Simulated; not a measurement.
Consider the ligand exchange at the Si–C bond: `F[SiH](F)C#C[SiH3]` + NH₃ → `N[SiH](F)F` + `C#C[SiH3]`.

Computed with an electronic-structure code on PBE0-D4/def2-TZVP structures; ΔE is electronic, products minus reactants. CCSD(T)/CBS adds triple-zeta CCSD(T) − MP2 to the extrapolated MP2 energy (def2 sets, frozen cores). This one scheme is used for every species. Functionals use def2-TZVPP. B3LYP here is the variant with VWN-RPA as its local correlation; programs differ in this. HSE06 is defined as in plane-wave codes. Each species was taken in one conformer, which may not be the lowest.

| level | ΔE (kJ/mol) | difference from CCSD(T)/CBS |
| --- | --- | --- |
| LDA (SPW92) | -40.0 | -4.8 |
| PBE-D4 | -28.7 | 6.5 |
| revPBE-D4 | -27.2 | 8.0 |
| BLYP-D4 | -30.1 | 5.1 |
| r2SCAN-D4 | -34.0 | 1.2 |
| PBE0-D4 | -33.3 | 1.9 |
| B3LYP-D4 | -34.3 | 0.9 |
| r2SCANh-D4 | -35.5 | -0.3 |
| r2SCAN0-D4 | -37.8 | -2.6 |
| HSE06-D4 | -33.0 | 2.2 |
| BHLYP-D4 | -39.0 | -3.8 |
| CAM-B3LYP-D4 | -40.5 | -5.3 |
| ωB97X-V | -38.5 | -3.3 |
| B2PLYP | -35.6 | -0.4 |
| PBE-QIDH | -36.4 | -1.2 |
| PBE | -30.0 | 5.2 |
| revPBE | -26.5 | 8.7 |
| BLYP | -31.7 | 3.5 |
| r2SCAN | -34.7 | 0.5 |
| PBE0 | -34.7 | 0.5 |
| B3LYP | -36.1 | -0.9 |
| r2SCANh | -36.3 | -1.1 |
| r2SCAN0 | -38.6 | -3.4 |
| HSE06 | -34.4 | 0.8 |
| BHLYP | -41.5 | -6.3 |
| CAM-B3LYP | -42.1 | -6.9 |
| LC-ωPBE | -42.5 | -7.3 |
| RPA@PBE/def2-TZVPP | -30.2 | 5.0 |
| HF/def2-SVP | -43.2 | -8.0 |
| MP2/def2-SVP | -34.6 | 0.6 |
| CCSD/def2-SVP | -36.7 | -1.5 |
| CCSD(T)/def2-SVP | -34.0 | 1.2 |
| MP2/def2-TZVPP | -33.4 | 1.8 |
| SCS-MP2/def2-TZVPP | -33.7 | 1.5 |
| CCSD/def2-TZVPP | -36.7 | -1.5 |
| MP2/def2-QZVPP | -34.1 | 1.1 |
| SCS-MP2/def2-QZVPP | -34.3 | 0.9 |
| HF/CBS(def2) | -44.3 | -9.1 |
| MP2/CBS(def2) | -34.4 | 0.8 |
| CCSD/CBS(def2) | -37.7 | -2.5 |
| CCSD(T)/CBS | -35.2 | 0 |

Largest T1 diagnostic among the species: 0.013.

In def2-TZVPP, CCSD(T) changes the Hartree–Fock value by +9.9 kJ/mol (the triples alone add +2.5 kJ/mol) and MP2 changes it by +10.7 kJ/mol. From PBE to PBE0 (25 % exact exchange), in def2-TZVPP and without D4, ΔE moves by −4.7 kJ/mol. Leaving LDA and LC-ωPBE aside and taking each functional with its dispersion term where it has one, the values spread over 13.2 kJ/mol, from CAM-B3LYP-D4 to revPBE-D4. LDA lies −10.0 kJ/mol from PBE without D4.

CCSD(T)/CBS has its own doubt, a few kJ/mol and more with outer-core shells, so smaller differences from it don't rank the levels.

Wall-clock times of runs on species here (4 to 10 atoms): HSE06-D4/def2-TZVPP single point, 1 s on 2 threads; PBE0-D4/def2-TZVPP single point (4 runs), 0.46 to 2.7 s each on 2 to 4 threads; CAM-B3LYP-D4/def2-TZVPP single point (4 runs), 0.56 to 3.2 s each on 2 to 4 threads; r2SCAN0-D4/def2-TZVPP single point (4 runs), 0.86 to 4.7 s each on 2 to 4 threads; wB97X-V/def2-TZVPP single point (4 runs), 1.9 to 7.5 s each on 2 to 4 threads; PBE0-D4/def2-TZVP vibrational analysis (4 runs), 7.5 s to 2.1 min each on 2 to 4 threads. They ran on AMD EPYC 7R13 or Arm Neoverse V2 (where recorded). Some hosts were shared with other jobs. The program was a development build.
